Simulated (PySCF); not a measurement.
Input for PySCF:
```python
from pyscf import gto, scf, dft

mol = gto.M(
    atom='''
Se   -0.000257    0.000685    0.132425
F     1.147607    1.568263   -0.130961
F     1.569159   -1.147982   -0.116094
F    -1.147122   -1.569557   -0.119176
F    -1.568674    1.146688   -0.134043
''',
    basis='def2-svp',
    charge=-1,
    spin=1,
    verbose=4,
)

mf = dft.UKS(mol)
mf.xc = 'b3lyp'
mf.kernel()
```

### Question
What does this run give for the <S^2>, nuclear repulsion energy, total energy, Mulliken (on the basis functions themselves) charges in atom order, HOMO energy, number of basis functions?

### Answer

```
Item                                                                                                          Result
------------------------------------------------------------------  ------------------------------------------------
<S^2>                                                                                                          0.752
nuclear repulsion energy                                                                                 414.7776 Eh
total energy                                                                                           -2800.3466 Eh
Mulliken (on the basis functions themselves) charges in atom order  Se1 0.99, F2 -0.50, F3 -0.50, F4 -0.50, F5 -0.50
HOMO energy                                                                                                 -1.51 eV
number of basis functions                                                                                         88
```

These values belong to the state on which the SCF converged, which isn't shown to be the lowest.
